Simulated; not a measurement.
An input meant for Hf₂Cl₈⁻ (charge -1, doublet).

```yaml
crystal:
  periodic: [false, false, false]
  atoms:
    - {symbol: Hf, position_ang: [0.309781, 0.423822, 1.137525]}
    - {symbol: Cl, position_ang: [1.557495, -0.536448, 1.684655]}
    - {symbol: Cl, position_ang: [0.878523, 1.828227, 1.834308]}
    - {symbol: Cl, position_ang: [-0.774212, 0.279002, 2.357146]}
    - {symbol: Cl, position_ang: [0.218050, 0.908091, -0.305033]}
    - {symbol: Hf, position_ang: [-0.386719, -0.353649, -1.133685]}
    - {symbol: Cl, position_ang: [-1.466855, 0.620382, -1.699959]}
    - {symbol: Cl, position_ang: [-1.007642, -1.835420, -1.569264]}
    - {symbol: Cl, position_ang: [1.047967, -0.421495, -2.100661]}
    - {symbol: Cl, position_ang: [-0.481744, -0.824582, 0.339207]}
basis:
  gaussian: {orbitals: def2-mTZVP}
total_charge: -1
magnetization: {spin_polarized: true, initial_magnetization: 1}
hamiltonian: {xc: {name: B3LYP5}}
scf: {omitted_lower_state_checks: [starts]}
output: {forces: true}
```

```sh
$ dft run in.yaml --threads 4 --pin off --events-out ev --progress --plain --max-ram 6963MiB
```

It prints (some lines left out):

```
Functional definition: B3LYP5
  name "B3LYP5"
  cite "Stephens, Devlin, Chabalowski & Frisch, J. Phys. Chem. 98, 11623 (1994) doi:10.1021/j100096a001"
  cite "Becke, Phys. Rev. A 38, 3098 (1988) doi:10.1103/PhysRevA.38.3098"
  cite "Lee, Yang & Parr, Phys. Rev. B 37, 785 (1988) doi:10.1103/PhysRevB.37.785"
  cite "Vosko, Wilk & Nusair, Can. J. Phys. 58, 1200 (1980) doi:10.1139/p80-159"
  parameter a0 = 0.2
  parameter ax = 0.72
  parameter ac = 0.81
  exchange = (1 - a0 - ax)*slater_x + ax*b88_x + a0*exact_x
  correlation = (1 - ac)*vwn5_c + ac*lyp_c
these checks for a lower state are left out or cut short: starts
2286 factors; integrals over basis functions are off by at most 3.6e-4 eV
mean field evaluation 1: about -102633.3448 eV, gradient 6.6e1 eV
mean field evaluation 2: about -102511.6133 eV, gradient 1.8e2 eV
mean field evaluation 4: about -102649.1011 eV, gradient 1.9e1 eV
mean field evaluation 8: about -102650.5038 eV, gradient 6.9e-1 eV
mean field evaluation 16: about -102651.2743 eV, gradient 5.9e-2 eV
mean field evaluation 32: about -102651.2748 eV, gradient 6.2e-5 eV
mean field -102651.27476560 eV, -3772.3647681029 hartree, gradient 1.3e-6 eV, S^2 0.751763; 0 other end points of the search recorded, 0 dependent functions left out
the calculation of the forces begins
reference -102651.27505172 eV, -3772.3647786176 hartree; 81, 80 occupied and 167, 168 virtual orbitals, 2286 factors
Total energy: -102651.27505172 eV, -3772.3647786176 hartree
Atom 0 at     0.309781     0.423822     1.137525 Å, force    13.889315    -0.924133    20.136895 eV/Å
Atom 1 at     1.557495    -0.536448     1.684655 Å, force    36.845287   -27.614488    14.805346 eV/Å
Atom 2 at     0.878523     1.828227     1.834308 Å, force    18.135082    45.899605    22.010471 eV/Å
Atom 3 at    -0.774212     0.279002     2.357146 Å, force   -39.084146    -4.545078    42.050173 eV/Å
Atom 4 at     0.218050     0.908091    -0.305033 Å, force    20.104908    73.229413   -43.409342 eV/Å
Atom 5 at    -0.386719    -0.353649    -1.133685 Å, force    19.858268   -17.631213   -35.594075 eV/Å
Atom 6 at    -1.466855     0.620382    -1.699959 Å, force   -51.608881    42.371178   -27.503889 eV/Å
Atom 7 at    -1.007642    -1.835420    -1.569264 Å, force   -19.958877   -47.506155   -17.199793 eV/Å
Atom 8 at     1.047967    -0.421495    -2.100661 Å, force    32.440487    -2.442517   -23.055455 eV/Å
Atom 9 at    -0.481744    -0.824582     0.339207 Å, force   -30.621443   -60.836612    47.759669 eV/Å
Dipole moment:     0.024167    -0.076408    -0.272901 e Å
Checks for a lower state left out: starts
```

(1) Something in this input is off. What?

Answers

(1) The geometry is squeezed to about two thirds of its size. The calculation finished and met its thresholds. The result belongs to that input, not to the species as meant. The highest occupied level of an anion often lies above zero with these methods, and sets without diffuse functions describe the outer electron poorly.

The calculation behind this (10 atoms in its input) took 1.8 min on 4 threads of Intel Xeon at 2.5 GHz. The host was shared with other jobs. The program was a development build.
